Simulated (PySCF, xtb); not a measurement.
C4H8BF, SMILES CB(C)/C=C\F.

The structure is a stationary point at B3LYP-D3(BJ)/def2-SVP. The structure was generated by enumeration; whether it is a known compound was not checked. The values are those of a single conformer.

Method: IEF-PCM-B3LYP/def2-SVP run with PySCF.

The values are the electrostatic part of the solvation free energy, E(continuum) − E(gas) at the gas-phase geometry, in a cavity of scaled van der Waals radii (PySCF's table); cavitation and dispersion terms are not included. In vacuum the orbital gap is 6.04 eV. The dipole moment in vacuum is 1.14 D.

| solvent | ε | ΔG(elec) (kcal/mol) | dipole (D) | gap (eV) |
|---|---|---|---|---|
| water | 78.36 | -1.7 | 1.45 | 6.04 |
| methanol | 32.61 | -1.6 | 1.44 | 6.04 |
| chlorobenzene | 5.70 | -1.2 | 1.37 | 6.04 |

For comparison, GFN2-xTB/ALPB(water) (xtb, at the GFN2-xTB geometry, all terms of that model) gives -1.6 kcal/mol.
